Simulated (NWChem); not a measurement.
Species: GaH2OCl2F; SMILES of its parts O.[F][Ga]([Cl])[Cl]

```xyz
7

Ga    -0.1164    -0.0421     0.1619
F     -1.5844     0.0250     1.1371
Cl     1.0394     1.7699     0.0672
Cl     0.8150    -1.9436    -0.0847
O     -1.2992     0.3086    -1.4965
H     -1.0805     1.1718    -1.8795
H     -2.1843     0.3923    -1.1044
```
Atoms are numbered in this order, from 1.

All runs: NWChem. Coordinates come from a PBE0/def2-SVP optimisation. Total energies compare along this basis series because the functional is fixed.

| level | basis functions | energy (Ha) | highest occupied level (eV) | orbital gap (eV) | dipole (D) |
|---|---|---|---|---|---|
| PBE0/cc-pVDZ | 101 | -3020.9624 | -8.94 | 8.05 | 4.47 |
| PBE0/aug-cc-pVDZ | 154 | -3020.9902 | -9.11 | 7.59 | 4.25 |
| PBE0/cc-pVTZ | 199 | -3021.1306 | -9.04 | 7.99 | 4.34 |
